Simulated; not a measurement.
Program: an electronic-structure code.

Input:

```yaml
crystal:
  periodic: [false, false, false]
  atoms:
    - { symbol: Mg, position_ang: [-0.454041, -1.014172, -0.496094] }
    - { symbol: C, position_ang: [0.714002, -0.084624, 0.969225] }
    - { symbol: Cl, position_ang: [-1.524042, -2.489637, -1.770163] }
    - { symbol: H, position_ang: [-0.439469, 1.962293, -0.807118] }
    - { symbol: Cl, position_ang: [-1.140083, 1.318358, -1.682696] }
    - { symbol: H, position_ang: [1.550259, 0.489538, 0.529669] }
    - { symbol: H, position_ang: [0.124619, 0.620298, 1.583976] }
    - { symbol: H, position_ang: [1.168755, -0.802153, 1.673302] }
basis:
  gaussian: { orbitals: def2-SVP }
hamiltonian:
  xc: pbe0
  dispersion: d4
neb:
  order_check: false
  images: 5
  f_tol: 0.05
  max_iterations: 8
  final_atoms:
    - { symbol: Mg, position_ang: [-0.84000062, -0.47666765, -1.24202486] }
    - { symbol: C, position_ang: [0.57093807, 0.32364885, 0.84332928] }
    - { symbol: Cl, position_ang: [-0.56696693, -2.65784182, -1.07524441] }
    - { symbol: H, position_ang: [0.02407876, 1.16046719, 0.37712828] }
    - { symbol: Cl, position_ang: [-1.51838795, 1.48724997, -1.9916004] }
    - { symbol: H, position_ang: [1.32397155, -0.10473541, 0.16133944] }
    - { symbol: H, position_ang: [1.10751327, 0.73394607, 1.70988493] }
    - { symbol: H, position_ang: [-0.10114616, -0.46616621, 1.21728874] }
  initial_path:
    images:
      - { positions_ang: [[-0.454041, -1.014172, -0.496094], [0.714002, -0.084624, 0.969225], [-1.524042, -2.489637, -1.770163], [-0.439469, 1.962293, -0.807118], [-1.140083, 1.318358, -1.682696], [1.550259, 0.489538, 0.529669], [0.124619, 0.620298, 1.583976], [1.168755, -0.802153, 1.673302]] }
      - { positions_ang: [[-0.52618398, -0.9762717, -0.67500494], [0.6726014, 0.05219957, 0.90648047], [-1.32223766, -2.64439523, -1.69011249], [-0.36266144, 1.6609742, -0.56669813], [-1.17211101, 1.50196441, -1.54381923], [1.53452215, 0.31276841, 0.45624766], [0.36905107, 0.78254835, 1.54961484], [0.80701946, -0.689887, 1.56339282]] }
      - { positions_ang: [[-0.59832696, -0.9383714, -0.85391588], [0.6312008, 0.18902313, 0.84373594], [-1.12043332, -2.79915346, -1.61006199], [-0.28585388, 1.35965539, -0.32627826], [-1.20413903, 1.68557082, -1.40494247], [1.51878531, 0.13599883, 0.38282632], [0.61348315, 0.9447987, 1.51525369], [0.44528392, -0.57762101, 1.45348364]] }
      - { positions_ang: [[-0.67046993, -0.9004711, -1.03282682], [0.58980021, 0.3258467, 0.78099141], [-0.91862897, -2.9539117, -1.53001148], [-0.20904632, 1.05833659, -0.08585839], [-1.23616704, 1.86917723, -1.2660657], [1.50304846, -0.04077076, 0.30940498], [0.85791522, 1.10704904, 1.48089253], [0.08354837, -0.46535501, 1.34357446]] }
      - { positions_ang: [[-0.72698016, -0.75920328, -1.1025595], [0.58351283, 0.32511408, 0.8017707], [-0.80140829, -2.85522174, -1.37842246], [-0.13133796, 1.09238012, 0.0684705], [-1.33024068, 1.74186814, -1.5079106], [1.44335616, -0.06209231, 0.2600498], [0.94111457, 0.98268139, 1.55722333], [0.02198353, -0.46562541, 1.30147922]] }
      - { positions_ang: [[-0.78349039, -0.61793546, -1.17229218], [0.57722545, 0.32438147, 0.82254999], [-0.68418761, -2.75653178, -1.22683344], [-0.0536296, 1.12642365, 0.22279939], [-1.42431431, 1.61455906, -1.7497555], [1.38366385, -0.08341386, 0.21069462], [1.02431392, 0.85831373, 1.63355413], [-0.03958131, -0.46589581, 1.25938398]] }
      - { positions_ang: [[-0.84000062, -0.47666765, -1.24202486], [0.57093807, 0.32364885, 0.84332928], [-0.56696693, -2.65784182, -1.07524441], [0.02407876, 1.16046719, 0.37712828], [-1.51838795, 1.48724997, -1.9916004], [1.32397155, -0.10473541, 0.16133944], [1.10751327, 0.73394607, 1.70988493], [-0.10114616, -0.46616621, 1.21728874]] }
  spring: -5.0
```

Launched with:

```bash
$ dft run input.yaml --threads 2 --pin off --max-ram 3072MiB --backend cpu --events-out ev --progress --plain --runs-dir out
```

Q: What does the program answer?

A: The input was rejected before any iteration.

```
Error: invalid value for `neb.spring`: must be finite and > 0; got -5 eV/Å²
```

The PBE0-D4/def2-SVP path search behind this (8 atoms in its input) lasted 0.02 s of wall time on 2 threads of Intel Xeon Platinum 8259CL (Skylake/Cascade Lake). The host was shared, and the program was a development build.
